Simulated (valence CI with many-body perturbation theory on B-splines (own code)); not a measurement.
# E1 line list for Th59+

Calculated by valence CI with perturbative core correlation (CI+MBPT): three valence electrons over a frozen Dirac-Fock core [Ar] 3d10, a basis of 11 s, 11 p, 10 d, 8 f, 5 g, 2 h functions for each j, with the one-electron correlation potential Σ1 (screened to all orders), the two-electron term Σ2, the three-electron term Σ3, Breit, model QED; selected single and double excitations, second order for the rest, scaled by the run's own slope (own B-spline code, finite nucleus).

The last digits are not significant, and no measured levels were compared; by estimate large intervals hold to a few tenths of a per cent, small ones and those within an open d or f shell to about a per cent.

Lines 151 to 200 of 556 in falling wavelength, among levels below 11935 × 10³ cm⁻¹, chosen from the strongest by gf and those to the six lowest levels. Wavelengths and rates use the calculated energies. Electric multipoles are in the length gauge with retardation, E1 and E2 with the static RPA response of the core. Weak lines are less certain than strong ones. Lines between different terms over intervals too small for the method are left out, as are lines whose strength nearly cancels. The highest levels of a list are the least certain.

Levels are named by their leading jj configuration (3d3/2^4 stands for four electrons in 3d with j = 3/2), which in mixed levels can hold well under half, so a name can repeat and another be missing. Letters in brackets count levels of one name in rising energy.

| λ vac (Å) | Upper | Lower | A (s⁻¹) | S (a.u.) with core polarisation | S without |
| --- | --- | --- | --- | --- | --- |
| 46.00 | (4s 4d3/2 4d5/2) J=7/2 [a] | (4s 4p3/2 4d3/2) J=5/2 [a] | 1.29e+11 | 4.96e-02 | 5.20e-02 |
| 45.98 | (4s 4d5/2 4f5/2) J=5/2 [b] | (4s 4p3/2 4f5/2) J=5/2 | 1.27e+11 | 3.65e-02 | 3.83e-02 |
| 45.96 | (4s 4p1/2 4d5/2) J=3/2 | (4s 4p1/2 4p3/2) J=3/2 [b] | 1.60e+11 | 3.07e-02 | 3.22e-02 |
| 45.92 | (4s 4d5/2 4f7/2) J=9/2 | (4s 4p3/2 4f7/2) J=7/2 [a] | 2.81e+11 | 1.34e-01 | 1.40e-01 |
| 45.90 | (4s 4d5/2^2) J=1/2 | (4s 4p3/2 4d5/2) J=3/2 [b] | 8.66e+11 | 8.27e-02 | 8.66e-02 |
| 45.86 | (4p1/2 4d3/2 4d5/2) J=5/2 [a] | (4p1/2 4p3/2 4d3/2) J=5/2 [a] | 2.95e+11 | 8.43e-02 | 8.82e-02 |
| 45.86 | (4s 4d5/2^2) J=3/2 | (4s 4p3/2 4d5/2) J=1/2 | 5.70e+11 | 1.09e-01 | 1.14e-01 |
| 45.81 | (4s 4d5/2 4f5/2) J=7/2 [a] | (4s 4d3/2 4d5/2) J=5/2 [c] | 2.22e+11 | 8.43e-02 | 8.82e-02 |
| 45.73 | (4s 4d5/2 4f5/2) J=3/2 [b] | (4s 4p3/2 4f5/2) J=5/2 | 2.22e+11 | 4.18e-02 | 4.38e-02 |
| 45.71 | (4p1/2 4d3/2 4d5/2) J=3/2 [a] | (4p1/2 4p3/2 4d3/2) J=3/2 [a] | 3.98e+11 | 7.50e-02 | 7.85e-02 |
| 45.66 | (4p1/2^2 4d5/2) J=5/2 | (4p1/2^2 4p3/2) J=3/2 | 5.47e+11 | 1.54e-01 | 1.61e-01 |
| 45.65 | (4p1/2 4d5/2^2) J=1/2 | (4p1/2 4p3/2 4d5/2) J=1/2 | 3.50e+11 | 3.29e-02 | 3.44e-02 |
| 45.63 | (4s 4d3/2 4d5/2) J=3/2 [b] | (4s 4p3/2 4d3/2) J=3/2 [b] | 3.80e+11 | 7.12e-02 | 7.45e-02 |
| 45.58 | (4p1/2 4d5/2^2) J=1/2 | (4p1/2 4p3/2 4d5/2) J=3/2 [b] | 9.75e+11 | 9.12e-02 | 9.55e-02 |
| 45.58 | (4s 4d5/2 4f5/2) J=9/2 | (4s 4p3/2 4f5/2) J=7/2 [a] | 7.49e+11 | 3.50e-01 | 3.66e-01 |
| 45.57 | (4s 4d5/2 4f5/2) J=5/2 [a] | (4s 4d3/2 4d5/2) J=5/2 [c] | 1.34e+11 | 3.75e-02 | 3.93e-02 |
| 45.52 | (4p1/2 4p3/2 4d5/2) J=3/2 [b] | (4p1/2 4p3/2^2) J=1/2 | 5.88e+11 | 1.09e-01 | 1.15e-01 |
| 45.51 | (4s 4d5/2 4f5/2) J=11/2 | (4s 4p3/2 4f7/2) J=9/2 [a] | 7.32e+11 | 4.08e-01 | 4.27e-01 |
| 45.50 | (4s 4p3/2 4d5/2) J=5/2 [a] | (4s 4p3/2^2) J=5/2 | 5.45e+11 | 1.52e-01 | 1.59e-01 |
| 45.49 | (4s 4d3/2 4d5/2) J=5/2 [a] | (4s 4p3/2 4d3/2) J=5/2 [a] | 2.06e+11 | 5.73e-02 | 6.00e-02 |
| 45.45 | (4p1/2 4p3/2 4d5/2) J=1/2 | (4p1/2 4p3/2^2) J=1/2 | 8.18e+11 | 7.58e-02 | 7.94e-02 |
| 45.41 | (4s 4d3/2 4d5/2) J=5/2 [a] | (4s 4p3/2 4d3/2) J=3/2 [a] | 1.70e+11 | 4.71e-02 | 4.94e-02 |
| 45.38 | (4p1/2 4d3/2 4d5/2) J=1/2 | (4p1/2 4p3/2 4d3/2) J=1/2 [a] | 6.12e+11 | 5.65e-02 | 5.91e-02 |
| 45.27 | (4s 4p3/2 4d5/2) J=1/2 | (4s 4p3/2^2) J=1/2 | 8.87e+11 | 8.12e-02 | 8.51e-02 |
| 45.16 | (4s 4d5/2^2) J=9/2 | (4s 4p3/2 4d5/2) J=7/2 [a] | 8.17e+11 | 3.71e-01 | 3.89e-01 |
| 45.13 | (4s 4d5/2 4f5/2) J=7/2 [a] | (4s 4d3/2 4d5/2) J=5/2 [b] | 5.61e+11 | 2.04e-01 | 2.13e-01 |
| 45.06 | (4s 4p1/2 4d5/2) J=7/2 | (4s 4p1/2 4p3/2) J=5/2 | 5.81e+11 | 2.10e-01 | 2.20e-01 |
| 45.05 | (4s 4d5/2^2) J=1/2 | (4s 4p3/2 4d5/2) J=1/2 | 4.51e+11 | 4.07e-02 | 4.26e-02 |
| 44.91 | (4s 4d5/2 4f5/2) J=3/2 [a] | (4s 4p3/2 4f5/2) J=1/2 | 2.35e+11 | 4.20e-02 | 4.40e-02 |
| 44.89 | (4s^2 4d5/2) J=5/2 | (4s^2 4p3/2) J=3/2 | 7.59e+11 | 2.03e-01 | 2.13e-01 |
| 44.80 | (4s 4d5/2 4f5/2) J=5/2 [a] | (4s 4p3/2 4f5/2) J=3/2 [a] | 2.92e+11 | 7.78e-02 | 8.14e-02 |
| 44.78 | (4p3/2^2 4d5/2) J=3/2 | (4p3/2^3) J=3/2 | 1.20e+12 | 2.13e-01 | 2.23e-01 |
| 44.74 | (4s 4d5/2 4f5/2) J=9/2 | (4s 4d3/2 4d5/2) J=7/2 [b] | 1.68e+11 | 7.44e-02 | 7.77e-02 |
| 44.73 | (4s 4d5/2 4f7/2) J=9/2 | (4s 4p3/2 4f7/2) J=9/2 [a] | 2.46e+11 | 1.09e-01 | 1.14e-01 |
| 44.68 | (4s 4p1/2 4f5/2) J=5/2 [b] | (4s 4p1/2 4d3/2) J=3/2 [b] | 3.20e+11 | 8.46e-02 | 8.84e-02 |
| 44.68 | (4s 4d3/2 4d5/2) J=3/2 [a] | (4s 4p3/2 4d3/2) J=1/2 [a] | 3.57e+11 | 6.29e-02 | 6.58e-02 |
| 44.65 | (4s 4d3/2 4d5/2) J=3/2 [a] | (4s 4p3/2 4d3/2) J=3/2 [a] | 3.01e+11 | 5.28e-02 | 5.53e-02 |
| 44.62 | (4p1/2 4p3/2 4d5/2) J=7/2 [b] | (4p1/2 4p3/2^2) J=5/2 | 1.09e+12 | 3.82e-01 | 4.00e-01 |
| 44.60 | (4s 4d5/2^2) J=5/2 | (4s 4p3/2 4d5/2) J=3/2 [a] | 1.67e+11 | 4.39e-02 | 4.59e-02 |
| 44.58 | (4p1/2 4p3/2 4d5/2) J=5/2 [b] | (4p1/2 4p3/2^2) J=5/2 | 1.73e+11 | 4.55e-02 | 4.77e-02 |
| 44.57 | (4s 4d5/2^2) J=7/2 | (4s 4p3/2 4d5/2) J=7/2 [b] | 2.83e+11 | 9.89e-02 | 1.04e-01 |
| 44.56 | (4s 4p1/2 4d5/2) J=5/2 [a] | (4s 4p1/2 4p3/2) J=3/2 [a] | 7.20e+11 | 1.89e-01 | 1.98e-01 |
| 44.49 | (4p1/2 4p3/2 4f5/2) J=5/2 [b] | (4p1/2 4p3/2 4d3/2) J=3/2 [b] | 6.56e+11 | 1.71e-01 | 1.79e-01 |
| 44.48 | (4s 4d5/2 4f5/2) J=1/2 | (4s 4p3/2 4f5/2) J=1/2 | 6.30e+11 | 5.47e-02 | 5.73e-02 |
| 44.43 | (4s 4d5/2^2) J=5/2 | (4s 4p3/2 4d5/2) J=7/2 [a] | 1.17e+11 | 3.05e-02 | 3.20e-02 |
| 44.43 | (4s 4p3/2 4d5/2) J=3/2 [b] | (4s 4p3/2^2) J=1/2 | 6.78e+11 | 1.17e-01 | 1.23e-01 |
| 44.42 | (4s 4p3/2 4d5/2) J=5/2 [b] | (4s 4p3/2^2) J=3/2 | 1.37e+12 | 3.56e-01 | 3.73e-01 |
| 44.42 | (4s 4d5/2 4f5/2) J=7/2 [b] | (4s 4d3/2 4d5/2) J=5/2 [c] | 2.73e+11 | 9.46e-02 | 9.89e-02 |
| 44.41 | (4p1/2 4p3/2 4f5/2) J=3/2 [b] | (4p1/2 4p3/2 4d3/2) J=1/2 [b] | 3.96e+11 | 6.85e-02 | 7.17e-02 |
| 44.36 | (4s 4d5/2 4f5/2) J=3/2 [a] | (4s 4d3/2 4d5/2) J=5/2 [b] | 1.96e+11 | 3.38e-02 | 3.53e-02 |

Time and hardware: the run behind this took 1.9 min of wall time on one thread of AMD EPYC 7R43 (Zen 3). The host was shared with other jobs.
